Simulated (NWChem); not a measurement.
System: CH₄AlCl₃O; SMILES of its parts CO.[Cl][Al]([Cl])[Cl]

Here is an NWChem input.

```
start job
memory heap 200 mb stack 900 mb global 1100 mb
geometry units angstroms noautoz
  Al    -0.008827     0.206122    -0.199933
  Cl     1.952062    -0.431752    -0.681631
  Cl    -0.197796     2.155332     0.615788
  Cl    -1.543289    -0.536161    -1.440455
  C      0.024193    -2.067784     1.757163
  O     -0.311755    -0.704212     1.475198
  H      1.114392    -2.190906     1.816908
  H     -0.372462    -2.663201     0.926270
  H     -0.464452    -2.375020     2.690684
  H     -0.182132    -0.109329     2.228767
end
basis spherical
  Al library 6-31g*
  Cl library 6-31g*
  C library 6-31g*
  O library 6-31g*
  H library 6-31g*
end
dft
  xc r2scan
  iterations 200
  vectors input hcore
end
task dft gradient
```

NWChem printed, in part:

```
             Northwest Computational Chemistry Package (NWChem) 7.3.0
             --------------------------------------------------------

 C1  symmetry detected

                             Geometry "geometry" -> ""
                             -------------------------

 Output coordinates in angstroms (scale by  1.889725989 to convert to a.u.)

  No.       Tag          Charge          X              Y              Z
 ---- ---------------- ---------- -------------- -------------- --------------
    1 Al                  13.0000    -0.07660983    -0.22349529     0.22369587
    2 Cl                  17.0000     1.18023612     0.96929408     1.44090318
    3 Cl                  17.0000     0.61344944    -2.17977297    -0.22051749
    4 Cl                  17.0000    -2.14704405     0.10369422     0.44886623
    5 C                    6.0000     0.40976309     1.87509586    -1.86468152
    6 O                    8.0000     0.29742380     0.48641527    -1.53205556
    7 H                    1.0000     1.32413502     2.30200669    -1.43001674
    8 H                    1.0000    -0.47100546     2.36874115    -1.43712935
    9 H                    1.0000     0.39587119     1.98775092    -2.95635235
   10 H                    1.0000     0.91605245    -0.07961792    -2.01729689

 Effective nuclear repulsion energy (a.u.)     522.8644962612

                                 NWChem DFT Module
                                 -----------------

 Summary of "ao basis" -> "ao basis" (spherical)
 ------------------------------------------------------------------------------
       Tag                 Description            Shells   Functions and Types
 ---------------- ------------------------------  ------  ---------------------
 Al                          6-31g*                  8       18   4s3p1d
 Cl                          6-31g*                  8       18   4s3p1d
 C                           6-31g*                  6       14   3s2p1d
 O                           6-31g*                  6       14   3s2p1d
 H                           6-31g*                  2        2   2s

            General Information
            -------------------
          SCF calculation type: DFT
          Wavefunction type:  closed shell.
          No. of atoms     :    10
          No. of electrons :    82
           Alpha electrons :    41
            Beta electrons :    41
          Charge           :     0
          Spin multiplicity:     1
          Use of symmetry is: off; symmetry adaption is: off
          Maximum number of iterations: 200
          AO basis - number of functions:   108
                     number of shells:    52
          Convergence on energy requested:  1.00D-06
          Convergence on density requested:  1.00D-05
          Convergence on gradient requested:  5.00D-04

              XC Information
              --------------
                      r^2SCAN Method XC Functional
               r^2SCAN metaGGA Exchange Functional  1.000
                     r^2SCAN Correlation Potential  1.000

             Grid Information
             ----------------
          Grid used for XC integration:  medium
          Radial quadrature: Mura-Knowles
          Angular quadrature: Lebedev.
          Tag              B.-S. Rad. Rad. Pts. Rad. Cut. Ang. Pts.
          ---              ---------- --------- --------- ---------
          Al                  1.25       88          10.0       590
          Cl                  1.00       88          12.0       590
          C                   0.70       49          11.0       434
          O                   0.60       49           9.0       434
          H                   0.35       45          12.0       434
          Grid pruning is: on
          Number of quadrature shells:   630
          Spatial weights used:  Erf1

      Non-variational initial energy
      ------------------------------

 Total energy =     522.864496
 1-e energy   =       0.000000
 2-e energy   =       0.000000
 HOMO         =     -22.480567
 LUMO         =     -22.411809

   convergence    iter        energy       DeltaE   RMS-Dens  Diis-err
 ---------------- ----- ----------------- --------- --------- ---------
 d= 0,ls=0.0,diis     1  -1696.7299455298 -2.22D+03  1.08D+00  1.42D+02
 d= 0,ls=0.0,diis     2  -1555.8052141235  1.41D+02  1.08D+00  4.26D+02
 d= 0,ls=0.0,diis     3  -1707.7836077228 -1.52D+02  2.71D-01  9.26D+01
 d= 0,ls=0.0,diis     4  -1672.3215814239  3.55D+01  1.50D-01  2.45D+02
 d= 0,ls=0.0,diis     5  -1711.8098866215 -3.95D+01  1.26D-01  9.12D+01
 d= 0,ls=0.0,diis     6  -1733.5142977917 -2.17D+01  8.57D-02  2.30D+01
 d= 0,ls=0.0,diis     7  -1736.9781440632 -3.46D+00  3.96D-02  9.97D+00
 d= 0,ls=0.0,diis     8  -1738.6272245140 -1.65D+00  1.15D-02  7.51D-01
 d= 0,ls=0.0,diis     9  -1738.7135494130 -8.63D-02  5.39D-03  2.51D-01
  Resetting Diis
 d= 0,ls=0.0,diis    10  -1738.7498893573 -3.63D-02  1.24D-03  1.58D-02
 d= 0,ls=0.0,diis    11  -1738.7523201001 -2.43D-03  4.12D-04  8.23D-04
 d= 0,ls=0.0,diis    12  -1738.7522199993  1.00D-04  2.22D-04  1.89D-03
 d= 0,ls=0.0,diis    13  -1738.7524152888 -1.95D-04  3.10D-05  1.71D-05
 d= 0,ls=0.0,diis    14  -1738.7524172012 -1.91D-06  7.90D-06  9.70D-07
 d= 0,ls=0.0,diis    15  -1738.7524173243 -1.23D-07  1.55D-06  3.06D-08

         Total DFT energy =    -1738.752417324276
      One electron energy =    -3443.892237478250
           Coulomb energy =     1301.209634289832
    Exchange-Corr. energy =     -118.934310397082
 Nuclear repulsion energy =      522.864496261224

 Numeric. integr. density =       81.999991133037

                       DFT Final Molecular Orbital Analysis
                       ------------------------------------

 Vector   39  Occ=2.000000D+00  E=-2.938415D-01
              MO Center= -1.2D-01, -6.6D-01,  3.5D-01, r^2= 5.3D+00
   Bfn.  Coefficient  Atom+Function         Bfn.  Coefficient  Atom+Function
  ----- ------------  ---------------      ----- ------------  ---------------
    45      0.464451   3 Cl pz               62      0.361371   4 Cl py
    26      0.305319   2 Cl py               49      0.268631   3 Cl pz
    66      0.193917   4 Cl py               41     -0.183072   3 Cl pz
    63     -0.174607   4 Cl pz               27     -0.167094   2 Cl pz
    30      0.163825   2 Cl py               58     -0.141979   4 Cl py

 Vector   40  Occ=2.000000D+00  E=-2.887442D-01
              MO Center= -4.4D-01,  3.0D-01,  7.6D-01, r^2= 4.8D+00
   Bfn.  Coefficient  Atom+Function         Bfn.  Coefficient  Atom+Function
  ----- ------------  ---------------      ----- ------------  ---------------
    63      0.453903   4 Cl pz               27     -0.345298   2 Cl pz
    26      0.275830   2 Cl py               67      0.255146   4 Cl pz
    31     -0.200906   2 Cl pz               43      0.185502   3 Cl px
    62     -0.182800   4 Cl py               59     -0.178548   4 Cl pz
    25      0.167041   2 Cl px               30      0.158425   2 Cl py

 Vector   41  Occ=2.000000D+00  E=-2.768947D-01
              MO Center= -2.1D-01, -1.2D-01,  6.6D-01, r^2= 5.4D+00
   Bfn.  Coefficient  Atom+Function         Bfn.  Coefficient  Atom+Function
  ----- ------------  ---------------      ----- ------------  ---------------
    62      0.368252   4 Cl py               25      0.364621   2 Cl px
    43     -0.331642   3 Cl px               26     -0.260606   2 Cl py
    63      0.244848   4 Cl pz               66      0.207290   4 Cl py
    29      0.205285   2 Cl px               47     -0.189815   3 Cl px
    30     -0.147370   2 Cl py               58     -0.144358   4 Cl py

 Vector   42  Occ=0.000000D+00  E=-2.044331D-02
              MO Center=  4.5D-01,  2.4D-01, -1.1D+00, r^2= 5.1D+00
   Bfn.  Coefficient  Atom+Function         Bfn.  Coefficient  Atom+Function
  ----- ------------  ---------------      ----- ------------  ---------------
    10      0.905643   1 Al s                92     -0.898273   6 O  s
   108      0.603588  10 H  s                80     -0.425851   5 C  py
    46     -0.248085   3 Cl s                 6      0.232180   1 Al s
    76     -0.226948   5 C  py               28     -0.220872   2 Cl s
    88     -0.216802   6 O  s                48     -0.208932   3 Cl py

 Vector   43  Occ=0.000000D+00  E= 7.747896D-03
              MO Center= -7.1D-02, -4.8D-01,  5.5D-01, r^2= 5.1D+00
   Bfn.  Coefficient  Atom+Function         Bfn.  Coefficient  Atom+Function
  ----- ------------  ---------------      ----- ------------  ---------------
    10      0.659628   1 Al s                13      0.510247   1 Al pz
     6      0.479870   1 Al s                92      0.442249   6 O  s
     9      0.373913   1 Al pz              108     -0.331171  10 H  s
    64     -0.280541   4 Cl s                28     -0.237987   2 Cl s
    46     -0.237453   3 Cl s                 8     -0.235943   1 Al py

 Vector   44  Occ=0.000000D+00  E= 5.173639D-02
              MO Center= -8.4D-02,  1.2D+00, -7.1D-01, r^2= 6.7D+00
   Bfn.  Coefficient  Atom+Function         Bfn.  Coefficient  Atom+Function
  ----- ------------  ---------------      ----- ------------  ---------------
    78      1.407382   5 C  s                12     -0.925151   1 Al py
   106     -0.659458   9 H  s               104     -0.577492   8 H  s
    46     -0.426463   3 Cl s               102     -0.369963   7 H  s
    28      0.346002   2 Cl s                10     -0.315099   1 Al s
     8     -0.301892   1 Al py               92     -0.278357   6 O  s

     Multipole analysis of the density
     ---------------------------------

     L   x y z        total         alpha         beta         nuclear
     -   - - -        -----         -----         ----         -------
     0   0 0 0     -0.000000    -41.000000    -41.000000     82.000000

     1   1 0 0      0.700017      0.350009      0.350009     -0.000000
     1   0 1 0      1.175180      0.587590      0.587590      0.000000
     1   0 0 1     -2.116788     -1.058394     -1.058394     -0.000000

     2   2 0 0    -50.737298   -227.502944   -227.502944    404.268590
     2   1 1 0      0.839793     -2.378948     -2.378948      5.597689
     2   1 0 1     -3.683343      2.551512      2.551512     -8.786367
     2   0 2 0    -47.277168   -265.461262   -265.461262    483.645355
     2   0 1 1     -5.169816     10.443013     10.443013    -26.055841
     2   0 0 2    -41.281788   -193.404296   -193.404296    345.526804

            General Information
            -------------------
          SCF calculation type: DFT
          Wavefunction type:  closed shell.
          No. of atoms     :    10
          No. of electrons :    82
           Alpha electrons :    41
            Beta electrons :    41
          Charge           :     0
          Spin multiplicity:     1
          Use of symmetry is: off; symmetry adaption is: off
          Maximum number of iterations: 200
          AO basis - number of functions:   108
                     number of shells:    52
          Convergence on energy requested:  1.00D-06
          Convergence on density requested:  1.00D-05
          Convergence on gradient requested:  5.00D-04

              XC Information
              --------------
                      r^2SCAN Method XC Functional
               r^2SCAN metaGGA Exchange Functional  1.000
                     r^2SCAN Correlation Potential  1.000

             Grid Information
             ----------------
          Grid used for XC integration:  medium
          Radial quadrature: Mura-Knowles
          Angular quadrature: Lebedev.
          Tag              B.-S. Rad. Rad. Pts. Rad. Cut. Ang. Pts.
          ---              ---------- --------- --------- ---------
          Al                  1.25       88          10.0       590
          Cl                  1.00       88          12.0       590
          C                   0.70       49          11.0       434
          O                   0.60       49           9.0       434
          H                   0.35       45          12.0       434
          Grid pruning is: on
          Number of quadrature shells:   630
          Spatial weights used:  Erf1

          Convergence Information
          -----------------------
          Convergence aids based upon iterative change in
          total energy or number of iterations.
          Levelshifting, if invoked, occurs when the
          HOMO/LUMO gap drops below (HL_TOL):  1.00D-02
          DIIS, if invoked, will attempt to extrapolate
          using up to (NFOCK): 10 stored Fock matrices.

                    Damping( 0%)  Levelshifting(0.5)       DIIS
                  --------------- ------------------- ---------------
          dE  on:    start            ASAP                start
          dE off:    2 iters        200 iters           200 iters

                            NWChem DFT Gradient Module
                            --------------------------

  charge          =   0.00
  wavefunction    = closed shell

                         DFT ENERGY GRADIENTS

    atom               coordinates                        gradient
                 x          y          z           x          y          z
   1 Al     -0.144772  -0.422345   0.422724   -0.000410  -0.000859  -0.000042
   2 Cl      2.230323   1.831700   2.722912    0.000162   0.000218  -0.000529
   3 Cl      1.159251  -4.119174  -0.416718    0.000331   0.000437  -0.000693
   4 Cl     -4.057325   0.195954   0.848234   -0.000265   0.000193  -0.000091
   5 C       0.774340   3.543417  -3.523737   -0.001526  -0.016179   0.003187
   6 O       0.562049   0.919192  -2.895165    0.006265   0.008794  -0.003870
   7 H       2.502252   4.350162  -2.702340    0.002503   0.001813   0.001325
   8 H      -0.890071   4.476272  -2.715781   -0.002704   0.002672   0.000768
   9 H       0.748088   3.756305  -5.586696   -0.000067   0.001367  -0.003269
  10 H       1.731088  -0.150456  -3.812138   -0.004290   0.001544   0.003213
```

Level: r2SCAN/6-31G* (spherical d). Structure relaxed at the PBE0/def2-SVP level.
